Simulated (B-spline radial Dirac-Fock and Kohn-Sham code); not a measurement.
# Auger decay of the N4 hole in Rn⁺

System: radon as Rn⁺, 1s2 2s2 2p6 3s2 3p6 3d10 4s2 4p6 4d10 4f14 5s2 5p6 5d10 6s1 6p6 (not the ground configuration).

The run's input, task.json:

```json
{"items": [{
  "Z": 86,
  "q": 1,
  "cfg": [[1, 0, 2], [2, 0, 2], [2, 1, 6], [3, 0, 2], [3, 1, 6], [3, 2, 10], [4, 0, 2], [4, 1, 6], [4, 2, 10], [4, 3, 14], [5, 0, 2], [5, 1, 6], [5, 2, 10], [6, 0, 1], [6, 1, 6]],
  "A": 222,
  "rrms": 5.6915,
  "do": ["binding", "quiet", "decay"],
  "holes": ["K", "L1", "L2", "L3", "M1", "M2", "M3", "M4", "M5", "N1", "N2", "N3", "N4", "N5", "N6", "N7"]
}]}
```

Launch: `python xray_run.py task.json out`

Calculated with a radial B-spline solver, using one-electron (LDA, Dirac) transition rates at Dirac-Fock energies. Kinetic energies are configuration averages from the vacuum level; the two-hole energies are estimated from single-hole states.

| transition | kinetic energy (eV) | width (meV) | share (%) |
| --- | --- | --- | --- |
| N4-N6N6 | 53.11 | 319 | 4.8 |
| N4-N6N7 | 59.03 | 1020 | 15.5 |
| N4-N7N7 | 66.76 | 23.0 | 0.3 |
| N4-N6O1 | – | 686 | 10.4 |
| N4-N7O1 | – | 55.2 | 0.8 |
| N4-N6O2 | 132.7 | 578 | 8.8 |
| N4-N7O2 | 139.3 | 100 | 1.5 |
| N4-N6O3 | 166.6 | 765 | 11.6 |
| N4-N7O3 | 173.5 | 49.2 | 0.7 |
| N4-N6O4 | 249.5 | 707 | 10.7 |
| N4-N6O5 | 254.2 | 735 | 11.2 |
| N4-N7O4 | 256.2 | 777 | 11.8 |
| N4-N7O5 | 261.2 | 32.8 | 0.5 |
| N4-O1O4 | – | 71.1 | 1.1 |
| N4-N6P1 | 283.1 | 57.6 | 0.9 |
| N4-N6P2 | 301.0 | 79.0 | 1.2 |
| N4-N6P3 | 306.1 | 96.5 | 1.5 |
| N4-O2O4 | 320.7 | 44.2 | 0.7 |
| N4-O3O4 | 352.0 | 92.3 | 1.4 |
| N4-O4O4 | 433.4 | 53.2 | 0.8 |
| N4-O4O5 | 437.8 | 105 | 1.6 |

A dash stands for an energy that rests on an unreliable hole state.

Coster-Kronig rates are the weakest part of this model and often come out 1.5 to 2.5 times too large. The listed channels hold 98 % of the non-radiative rate. Summed by principal shells, of 6.59 eV in all: NNO 68.1 %, NNN 20.7 %, NOO 6.9 %, NNP 3.8 %, NOP 0.5 %.
